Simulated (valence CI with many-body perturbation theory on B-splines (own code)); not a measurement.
## Forbidden lines of Md LI

Computed by configuration interaction combined with many-body perturbation theory (CI+MBPT): five valence electrons over a frozen Dirac-Fock core [Kr] 4d10, radial functions for each j: 7 s, 7 p, 7 d, 7 f, 4 g, 2 h, with the one-electron correlation potential Σ1, the two-electron term Σ2, the three-electron term Σ3, Breit, model QED; selected CI, second order for the rest, scaled by the run's own slope (own B-spline code, finite nucleus).

The last digits are not significant, and no measured levels were compared; by estimate large intervals hold to a few tenths of a per cent, small ones and those within an open d or f shell to about a per cent. Among the levels kept, up to 930 cm⁻¹ of a level comes from second order outside the variational space, and about a tenth of that is noise between levels of different J, which matters for small intervals. Only levels of the ground parity were solved; by the run's estimate the other parity begins above the list, which can be wrong where configurations are misplaced.

Lines 1 to 50 of 120 in falling wavelength, among levels below 1073500 cm⁻¹, chosen from the decays that carry over 1 % of a level's rate. Wavelengths and rates use the calculated energies. Weak lines are less certain than strong ones. Lines between different terms over intervals too small for the method are left out, as are lines whose strength nearly cancels. Where a level lies close to another of its J and parity, the split of strength between their lines is uncertain. Branching is blank where the lifetime is uncertain.

Levels are named by their leading jj configuration (3d3/2^4 stands for four electrons in 3d with j = 3/2), which in mixed levels can hold well under half, so a name can repeat and another be missing. Letters in brackets count levels of one name in rising energy.

```tsv
λ vac (Å)	Upper	Lower	Type	A (s⁻¹)	Branch %
64320	(4f5/2^3 4f7/2^2) J=21/2	(4f5/2^3 4f7/2^2) J=19/2	M1	3.21e-02	100.0
17530	(4f5/2^4 4f7/2) J=13/2	(4f5/2^4 4f7/2) J=11/2 [a]	M1	2.61e+00	1.9
10200	(4f5/2^3 4f7/2^2) J=17/2 [b]	(4f5/2^3 4f7/2^2) J=15/2 [b]	M1	8.35e+00	6.8
7665	(4f5/2^4 4f7/2) J=11/2 [a]	(4f5/2^4 4f7/2) J=9/2 [a]	M1	4.01e+01	100.0
6082	(4f5/2^4 4f7/2) J=1/2	(4f5/2^4 4f7/2) J=3/2 [a]	M1	2.15e+02	94.5
4697	(4f5/2^4 4f7/2) J=3/2 [b]	(4f5/2^4 4f7/2) J=5/2 [b]	M1	9.83e+01	2.2
4296	(4f5/2^4 4f7/2) J=9/2 [b]	(4f5/2^4 4f7/2) J=7/2 [b]	M1	2.33e+02	5.7
4087	(4f5/2^4 4f7/2) J=13/2	(4f5/2^4 4f7/2) J=15/2	M1	1.36e+02	98.1
3557	(4f5/2^4 4f7/2) J=11/2 [b]	(4f5/2^4 4f7/2) J=9/2 [b]	M1	2.47e+02	11.7
3369	(4f5/2^3 4f7/2^2) J=19/2	(4f5/2^3 4f7/2^2) J=17/2 [a]	M1	3.67e+02	99.2
2718	(4f5/2^3 4f7/2^2) J=17/2 [b]	(4f5/2^3 4f7/2^2) J=17/2 [a]	M1	1.34e+01	10.9
2428	(4f5/2^4 4f7/2) J=5/2 [b]	(4f5/2^4 4f7/2) J=7/2 [b]	M1	7.06e+02	2.7
2425	(4f5/2^4 4f7/2) J=9/2 [b]	(4f5/2^4 4f7/2) J=11/2 [a]	M1	2.73e+02	6.7
2370	(4f5/2^3 4f7/2^2) J=7/2 [b]	(4f5/2^3 4f7/2^2) J=5/2 [a]	M1	1.41e+03	1.4
1982	(4f5/2^4 4f7/2) J=9/2 [a]	(4f5/2^4 4f7/2) J=7/2 [a]	M1	3.22e+03	99.8
1866	(4f5/2^3 4f7/2^2) J=17/2 [b]	(4f5/2^3 4f7/2^2) J=15/2 [a]	M1	1.24e+01	10.1
1842	(4f5/2^4 4f7/2) J=9/2 [b]	(4f5/2^4 4f7/2) J=9/2 [a]	M1	3.55e+02	8.7
1783	(4f5/2^3 4f7/2^2) J=13/2 [c]	(4f5/2^3 4f7/2^2) J=11/2 [a]	M1	1.45e+03	2.7
1578	(4f5/2^3 4f7/2^2) J=9/2 [c]	(4f5/2^3 4f7/2^2) J=9/2 [a]	M1	1.59e+03	2.0
1571	(4f5/2^4 4f7/2) J=11/2 [b]	(4f5/2^4 4f7/2) J=13/2	M1	9.90e+02	46.7
1462	(4f5/2^3 4f7/2^2) J=5/2 [c]	(4f5/2^3 4f7/2^2) J=3/2 [a]	M1	3.62e+03	5.4
1450	(4f5/2^4 4f7/2) J=7/2 [b]	(4f5/2^4 4f7/2) J=5/2 [a]	M1	6.33e+03	44.3
1442	(4f5/2^4 4f7/2) J=11/2 [b]	(4f5/2^4 4f7/2) J=11/2 [a]	M1	3.86e+02	18.2
1228	(4f5/2^4 4f7/2) J=7/2 [b]	(4f5/2^4 4f7/2) J=7/2 [a]	M1	3.52e+03	24.6
1214	(4f5/2^4 4f7/2) J=11/2 [b]	(4f5/2^4 4f7/2) J=9/2 [a]	M1	4.94e+02	23.3
1187	(4f5/2^3 4f7/2^2) J=13/2 [a]	(4f5/2^4 4f7/2) J=11/2 [b]	M1	1.44e+03	1.2
1187	(4f5/2^3 4f7/2^2) J=15/2 [c]	(4f5/2^3 4f7/2^2) J=15/2 [a]	M1	2.05e+03	6.4
1169	(4f5/2^3 4f7/2^2) J=9/2 [d]	(4f5/2^3 4f7/2^2) J=9/2 [a]	M1	2.34e+03	1.8
974.8	(4f5/2^4 4f7/2) J=5/2 [b]	(4f5/2^4 4f7/2) J=3/2 [a]	M1	4.89e+03	18.6
954.8	(4f5/2^4 4f7/2) J=9/2 [b]	(4f5/2^4 4f7/2) J=7/2 [a]	M1	3.21e+03	78.8
946.5	(4f5/2^3 4f7/2^2) J=11/2 [a]	(4f5/2^4 4f7/2) J=9/2 [b]	M1	3.39e+03	2.3
935.1	(4f5/2^4 4f7/2) J=7/2 [c]	(4f5/2^4 4f7/2) J=5/2 [b]	M1	3.91e+03	12.3
930.8	(4f5/2^4 4f7/2) J=3/2 [b]	(4f5/2^4 4f7/2) J=1/2	M1	5.68e+02	12.5
907.7	(4f5/2^4 4f7/2) J=5/2 [b]	(4f5/2^4 4f7/2) J=5/2 [a]	M1	3.17e+03	12.1
902.0	(4f5/2^3 4f7/2^2) J=3/2 [b]	(4f5/2^4 4f7/2) J=3/2 [b]	M1	9.79e+03	10.1
897.9	(4f5/2^3 4f7/2^2) J=9/2 [b]	(4f5/2^4 4f7/2) J=11/2 [b]	M1	5.08e+03	4.3
870.9	(4f5/2^3 4f7/2^2) J=5/2 [b]	(4f5/2^4 4f7/2) J=5/2 [b]	M1	6.90e+03	3.6
815.4	(4f5/2^4 4f7/2) J=5/2 [b]	(4f5/2^4 4f7/2) J=7/2 [a]	M1	2.81e+03	10.7
807.3	(4f5/2^4 4f7/2) J=3/2 [b]	(4f5/2^4 4f7/2) J=3/2 [a]	M1	7.17e+02	15.8
801.0	(4f5/2^4 4f7/2) J=7/2 [c]	(4f5/2^4 4f7/2) J=9/2 [b]	M1	3.95e+03	12.5
785.4	(4f5/2^3 4f7/2^2) J=11/2 [b]	(4f5/2^4 4f7/2) J=11/2 [b]	M1	1.41e+03	
761.5	(4f5/2^3 4f7/2^2) J=7/2 [a]	(4f5/2^4 4f7/2) J=7/2 [b]	M1	2.24e+04	9.5
760.7	(4f5/2^4 4f7/2) J=3/2 [b]	(4f5/2^4 4f7/2) J=5/2 [a]	M1	5.50e+02	12.1
756.7	(4f5/2^3 4f7/2^2) J=3/2 [b]	(4f5/2^4 4f7/2) J=5/2 [b]	M1	1.77e+04	18.1
728.1	(4f5/2^3 4f7/2^2) J=15/2 [a]	(4f5/2^4 4f7/2) J=13/2	M1	1.52e+04	11.2
716.9	(4f5/2^3 4f7/2^2) J=9/2 [b]	(4f5/2^4 4f7/2) J=9/2 [b]	M1	4.40e+04	37.7
716.1	(4f5/2^3 4f7/2^2) J=9/2 [a]	(4f5/2^4 4f7/2) J=9/2 [a]	M1	2.51e+04	8.6
701.6	(4f5/2^3 4f7/2^2) J=11/2 [c]	(4f5/2^4 4f7/2) J=11/2 [b]	M1	7.26e+04	
700.4	(4f5/2^3 4f7/2^2) J=9/2 [d]	(4f5/2^4 4f7/2) J=11/2 [b]	M1	7.66e+03	6.0
680.8	(4f5/2^3 4f7/2^2) J=11/2 [a]	(4f5/2^4 4f7/2) J=11/2 [a]	M1	5.23e+04	35.6
```

Cost: the calculation behind this took 4.9 min on one thread of Intel Xeon at 2.3 GHz. The host was shared with other jobs, which can slow a run.
